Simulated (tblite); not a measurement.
Compound: C₄H₈OSi₂.
Numbering: `[CH2:1]=[C:2]1[SiH2:3][CH:4]=[CH:5][O:6][SiH2:7]1` (hydrogens: H8, H9 on C1; H10, H11 on Si3; H12 on C4; H13 on C5; H14, H15 on Si7)

Computed with GFN2-xTB (tblite), gas phase: L-BFGS steps from a force-field or distance-geometry start until the largest atomic force falls under 0.01 eV/Å.

Step 22: E = -548.2614 eV
```
atom  x, y, z in Å  |  force x, y, z in eV/Å
C1     -2.3108   -0.4447   -0.5907   -0.009  -0.006   0.003
C2     -1.1150   -0.1460   -0.0958    0.006  -0.038  -0.005
Si3     0.1829   -1.4449    0.3717    0.010  -0.013  -0.007
C4      1.8578   -0.6307    0.1256   -0.013  -0.003   0.008
C5      2.0586    0.6600   -0.1268   -0.001  -0.015   0.012
O6      1.1248    1.6170   -0.2388    0.015  -0.036   0.039
Si7    -0.4658    1.6041    0.1517    0.015   0.007  -0.026
H8     -3.0317    0.3142   -0.8610    0.022   0.001   0.004
H9     -2.6344   -1.4634   -0.7521    0.022   0.002   0.021
H10     0.0729   -2.6365   -0.4860   -0.004   0.055   0.022
H11     0.0146   -1.8310    1.7862    0.011   0.014  -0.053
H12     2.7409   -1.2512    0.1823   -0.019   0.027  -0.019
H13     3.0548    1.0723   -0.2807   -0.023  -0.028   0.001
H14    -0.5845    1.9794    1.5636   -0.014   0.024   0.022
H15    -0.9694    2.6096   -0.7710   -0.017   0.008  -0.024
```

Step 23: E = -548.2619 eV
```
atom  x, y, z in Å  |  force x, y, z in eV/Å
C1     -2.3096   -0.4444   -0.5892   -0.010  -0.011   0.000
C2     -1.1143   -0.1441   -0.0946    0.006  -0.040  -0.007
Si3     0.1825   -1.4437    0.3720    0.008  -0.042   0.004
C4      1.8573   -0.6319    0.1254   -0.016  -0.003   0.010
C5      2.0580    0.6588   -0.1250    0.004  -0.011   0.004
O6      1.1261    1.6174   -0.2332    0.004  -0.024   0.033
Si7    -0.4658    1.6059    0.1504    0.005   0.020  -0.006
H8     -3.0334    0.3110   -0.8595    0.018   0.027   0.000
H9     -2.6305   -1.4630   -0.7517    0.014  -0.027   0.024
H10     0.0718   -2.6347   -0.4868   -0.006   0.058   0.021
H11     0.0175   -1.8358    1.7859    0.006   0.023  -0.060
H12     2.7404   -1.2521    0.1793   -0.012   0.017  -0.019
H13     3.0535    1.0696   -0.2823    0.004  -0.016   0.004
H14    -0.5912    1.9836    1.5614   -0.010   0.024   0.018
H15    -0.9668    2.6114   -0.7740   -0.015   0.004  -0.026
```

Q: Estimate the geometry and energy of step 24. (The exact step hangs on the optimiser's Hessian estimate; all steps are aligned on step 23, rigid shifts and turns removed.)

A: E = -548.2624 eV, largest force 0.054 eV/Å
```
atom  x, y, z in Å  |  force x, y, z in eV/Å
C1     -2.3086   -0.4442   -0.5877   -0.005  -0.014  -0.002
C2     -1.1135   -0.1428   -0.0937    0.005  -0.024  -0.008
Si3     0.1823   -1.4430    0.3724    0.003  -0.046   0.008
C4      1.8565   -0.6332    0.1255   -0.012  -0.003   0.010
C5      2.0576    0.6574   -0.1231    0.006  -0.004  -0.002
O6      1.1276    1.6174   -0.2271   -0.009  -0.004   0.025
Si7    -0.4657    1.6079    0.1490   -0.011   0.022   0.017
H8     -3.0346    0.3083   -0.8582    0.016   0.043  -0.002
H9     -2.6264   -1.4631   -0.7506    0.003  -0.048   0.024
H10     0.0707   -2.6318   -0.4873   -0.009   0.040   0.006
H11     0.0205   -1.8398    1.7844   -0.001   0.025  -0.046
H12     2.7395   -1.2527    0.1760   -0.001   0.000  -0.018
H13     3.0524    1.0664   -0.2839    0.028  -0.004   0.005
H14    -0.5979    1.9881    1.5595   -0.005   0.022   0.007
H15    -0.9650    2.6131   -0.7773   -0.009  -0.004  -0.024
```

The energy changes by -0.0005 eV. The first-order estimate −F·Δx gives -0.0007 eV and the mean of the old and new forces, exact on a quadratic surface, -0.0005 eV. The step makes an angle of 72° with the force vector and moves no atom by more than 0.008 Å.

The cost below is that of the whole relaxation. Hardware: one thread, AMD EPYC 9R45 (x86_64) (shared host). Cost: 0.5 s of wall time.
